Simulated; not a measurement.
Reactions of CH6O2SSi, SMILES `OCO[SiH2]S`.

Calculated with an electronic-structure code (gas phase, PBE0-D4/def2-TZVP geometries, no zero-point term in ΔE). CCSD(T)/CBS adds triple-zeta CCSD(T) − MP2 to the extrapolated MP2 energy (def2 sets, frozen cores). This one scheme is used for every species. Functionals use def2-TZVPP. B3LYP here is the variant with VWN-RPA as its local correlation; programs differ in this. def2 core potentials past Kr. For Ge, Se, Sn outer-core shells are correlated without core-valence functions, which leaves a few kJ/mol of doubt a bond. Scalar relativity is left out up to krypton. Each species was taken in one conformer, which may not be the lowest.

```
                                                                     reaction  CCSD(T)/CBS(def2) (kJ/mol)
                     `OCO[SiH2]S` + `[OH][AlH2]` → `[AlH2][O][SiH2]S` + `OCO`                         -24
                                  `OCO[SiH2]S` + `BCl` → `S[SiH2]BCl` + `OCO`                         115
`OCO[SiH2]S` + `F[SiH2]O[SiH2][SiH3]` → `[SiH3][SiH2]O[SiH2]S` + `OCO[SiH2]F`                           ?
              `OCO[SiH2]S` + `N[SiH2]C[SeH]` → `S[SiH2]C[SeH]` + `N[SiH2]OCO`                           2
                                `OCO[SiH2]S` + `CNC` → `CN(C)[SiH2]S` + `OCO`                           ?
          `OCO[SiH2]S` + `O[SiH2]CC[SiH3]` → `O[SiH2]C[SiH2]S` + `OCOC[SiH3]`                         135
                            `OCO[SiH2]S` + `[SnH4]` → `S[SiH2][SnH3]` + `OCO`                          68
                        `OCO[SiH2]S` + `N[SiH2]S` → `OCN[SiH2]S` + `O[SiH2]S`                         -12
                                        `OCO[SiH2]S` + H₂ → `[SiH3]S` + `OCO`                          81
            `OCO[SiH2]S` + `NC[SiH2][GeH3]` → `S[SiH2][SiH2][GeH3]` + `NCOCO`                           ?
```

**Question.** Fill in the missing values. (Estimate.)

**Answer.** The program gave: `OCO[SiH2]S` + `F[SiH2]O[SiH2][SiH3]` → `[SiH3][SiH2]O[SiH2]S` + `OCO[SiH2]F`: +4.0 kJ/mol; `OCO[SiH2]S` + `CNC` → `CN(C)[SiH2]S` + `OCO`: +36.2 kJ/mol; `OCO[SiH2]S` + `NC[SiH2][GeH3]` → `S[SiH2][SiH2][GeH3]` + `NCOCO`: +139.6 kJ/mol.

Largest T1 diagnostic: 0.013, for `[SnH4]`.

Wall-clock times of runs on species here (2 to 15 atoms): PBE0-D4/def2-TZVPP single point (27 runs), 0.05 to 6 s each on 2 to 4 threads, plus one NVIDIA H100 GPU for one of the runs; CCSD(T)/def2-TZVPP single point (27 runs), 0.1 s to 16 min each on 2 to 4 threads, plus one NVIDIA H100 GPU for one of the runs. They ran on various AMD EPYC, Arm Neoverse and Intel Xeon processors (where recorded). Some hosts and some GPUs were shared, so the times are rough. The program was a development build.
